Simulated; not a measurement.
**Ligand exchange: InH2F + C3H6S → InH2(SH) + C3H5F**

Species: InH2F `[F][InH2]`, singlet; C3H6S (allyl mercaptan) `C=CCS`, singlet; InH2(SH), singlet; C3H5F (allyl fluoride) `C=CCF`, singlet. The partners trade F for SH: In–F and C–SH bonds give way to In–SH and C–F.

Shapes, held fixed at every level: PBE0-D4/def2-TZVP. Flexible molecules stand in one conformer, not always the lowest. Programs: an electronic-structure code. Electronic energies: no zero-point or thermal term.

Question: Estimate ΔE of this reaction.

Answer: The highest level, CCSD(T)/def2-TZVPP, gives ΔE = +3.0 kJ/mol; the levels span -10.3 to +5.9. That is about zero within the method's error. They disagree on the sign: 6 of 7 are positive. The column of differences is taken from that level and isn't an error. No measured value is set beside it here. For atoms past krypton def2 sets carry core potentials with scalar relativity. Outer-core shells of In are correlated, in sets that cover them unevenly. Core time is wall time times threads, on shared x86 and Arm servers, and rough.

| level | kind | ΔE (kJ/mol) | less CCSD(T)/def2-TZVPP | core time (sum over the molecules) |
| --- | --- | --- | --- | --- |
| HF/def2-TZVPP | Hartree–Fock | -10.3 | -13.3 | – |
| r2SCAN-D4/def2-TZVPP | meta-GGA | +5.0 | +2.0 | 19 s |
| PBE0-D4/def2-TZVPP | global hybrid | +1.2 | -1.8 | 12 s |
| wB97M-V/def2-TZVPP | range-separated hybrid | +4.2 | +1.2 | 38 s |
| wB97X-V/def2-TZVPP | range-separated hybrid | +5.9 | +2.9 | 28 s |
| CCSD/def2-TZVPP | coupled cluster or CI | +1.0 | -2.0 | – |
| CCSD(T)/def2-TZVPP | coupled cluster or CI | +3.0 | 0.0 | 2.9 min |

Time and hardware: 24 timed runs behind this (inputs of 4 to 10 atoms) took 0.9 to 87 s of wall time each (median 4.3 s), on 1 to 2 threads of AMD EPYC 9R45 (Zen 5), where recorded. Among them: PBE0-D4/def2-TZVPP single point (4 runs), 0.9 to 1.9 s each on 2 threads; PBE0-D4/def2-TZVP vibrational analysis (3 runs), 18 to 87 s each on 2 threads. This isn't a like-for-like benchmark. Some hosts were shared with other jobs. The program was a development build.
